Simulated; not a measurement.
The uranium ion U12+, configuration [Xe] 4f14 5d10 6s1 6p1 (not the ground configuration). Calculated with a radial shooting solver on a logarithmic mesh with Libxc functionals: scalar-relativistic Kohn-Sham, BLYP, spin-polarised, spherical densities, finite nucleus; open shells are filled with parallel spins first (spin-orbit coupling, left out, can overturn this in heavy ions); Fermi nuclear charge, rms radius 5.8571 fm.

Normalised radial functions P(r) = r R(r), r in bohr:

r	5p down	5d up
0.0008425	0.0041	0.0000
0.000973	0.0052	0.0000
0.001124	0.0065	0.0000
0.001287	0.0081	0.0001
0.001487	0.0102	0.0001
0.001717	0.0128	0.0001
0.001983	0.0161	0.0002
0.00229	0.0202	0.0002
0.002645	0.0253	0.0004
0.003055	0.0316	0.0005
0.003528	0.0395	0.0007
0.004074	0.0493	0.0011
0.004705	0.0612	0.0016
0.00539	0.0750	0.0023
0.006225	0.0924	0.0033
0.00719	0.1133	0.0048
0.008303	0.1381	0.0070
0.009589	0.1669	0.0100
0.01107	0.1997	0.0144
0.01279	0.2363	0.0206
0.01477	0.2755	0.0292
0.01706	0.3157	0.0410
0.0197	0.3540	0.0571
0.02275	0.3864	0.0787
0.02607	0.4067	0.1052
0.0301	0.4111	0.1410
0.03477	0.3905	0.1854
0.04015	0.3377	0.2386
0.04637	0.2476	0.2993
0.05355	0.1188	0.3640
0.06185	-0.0427	0.4264
0.07142	-0.2221	0.4770
0.08249	-0.3935	0.5027
0.09526	-0.5223	0.4888
0.1091	-0.5702	0.4262
0.126	-0.5119	0.2986
0.1456	-0.3279	0.1088
0.1681	-0.0357	-0.1272
0.1942	0.3098	-0.3754
0.2242	0.6217	-0.5868
0.259	0.8017	-0.7061
0.2991	0.7719	-0.6865
0.3454	0.5067	-0.5068
0.3989	0.0500	-0.1818
0.4606	-0.4926	0.2355
0.5278	-0.9623	0.6423
0.6095	-1.3002	1.0035
0.7039	-1.4093	1.2241
0.8129	-1.2963	1.2708
0.9388	-1.0316	1.1570
1.084	-0.7134	0.9336
1.252	-0.4270	0.6674
1.446	-0.2190	0.4194
1.67	-0.0948	0.2285
1.929	-0.0339	0.1058
2.21	-0.0105	0.0432
2.552	-0.0024	0.0136
2.947	-0.0004	0.0034
3.404	-0.0001	0.0006
3.931	0.0000	0.0001
4.54	0.0000	0.0000

5p down: eigenvalue -386.63 eV, 3 radial nodes at r = 0.0597, 0.171, 0.404 bohr, <r> = 0.741 bohr, 90 % of the charge inside 1.05 bohr. 5d up: eigenvalue -276.02 eV, 2 radial nodes at r = 0.156, 0.426 bohr, <r> = 0.853 bohr, 90 % of the charge inside 1.23 bohr.

Timing: the calculation behind this needed 0.22 s on one thread (processor not recorded).
